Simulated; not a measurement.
All-electron atom: Cu+ in [Ar] 3d10. Calculated with a radial shooting solver on a logarithmic mesh with Libxc functionals: scalar-relativistic Kohn-Sham, LDA (Slater exchange, VWN5 correlation), spin-polarised, spherical densities, finite nucleus; Fermi nuclear charge, rms radius 3.8823 fm.

Normalised radial functions P(r) = r R(r), r in bohr:

```
   r/bohr * 3s (the largest magnitude, 1.25, reaches the edge; | marks zero)
 0.002842                             | *
 0.004107                             |  *
 0.005934                             |   *
 0.008573                             |    *
  0.01239                             |      *
   0.0179                             |       *
  0.02586                             |        *
  0.03766                             |       *
  0.05441                             |   *
  0.07862                          *  |
   0.1136                  *          |
   0.1641              *              |
   0.2371                    *        |
   0.3426                             |        *
    0.499                             |                         *
    0.721                             |                          *
    1.042                             |               *
    1.505                             |    *
    2.175                             |*
    3.142                             *
```

3s: eigenvalue -122.84 eV, 2 radial nodes at r = 0.0677, 0.288 bohr, <r> = 0.714 bohr, 90 % of the charge inside 1.07 bohr.

Run time: the calculation behind this took 0.13 s of wall time on one thread (processor not recorded).
